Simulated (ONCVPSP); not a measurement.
## PBE ONCV dataset for Cd, scalar-relativistic all-electron reference.

ONCVPSP 4.0.1 input, shortened (lines: element, Z, core and valence counts, functional; n l f; lmax; l rc ep ncon nbas qcut; lloc lpopt rc5 dvloc0; l nproj debl; icmod fcfact rcfact), PBE, scalar-relativistic:

```
  Cd 48.00    9    1        4      upf
    1    0    2.00
    2    0    2.00
    2    1    6.00
    3    0    2.00
    3    1    6.00
    3    2   10.00
    4    0    2.00
    4    1    6.00
    4    2   10.00
    5    0    2.00
    1
    0    2.20    0.00    4    7    3.60
    1    2.20    0.33    5    8    3.10
    4    1    1.40    6.00
    0    1    0.30
    1    1    2.00
    1    0.75    0.00
```

All-electron outer shells of the reference configuration (PBE, scalar-relativistic, ld1.x):

```
shell  level (eV)  outermost node (bohr)  outermost maximum (bohr)
   4d      -11.73                   0.42                      0.98
   5s       -5.66                   1.07                      2.35
```

Question: Is a potential produced?

Answer: No. ONCVPSP 4.0.1 stopped with "ERROR pspot: first pseudo wave function has node, program will stop": the optimised pseudo-wave of the first projector has a node, so the radial equation cannot be inverted for a potential. It happened in the s channel.

Cost: the ONCVPSP run behind this lasted 0.21 s of wall time on one thread (processor not recorded).
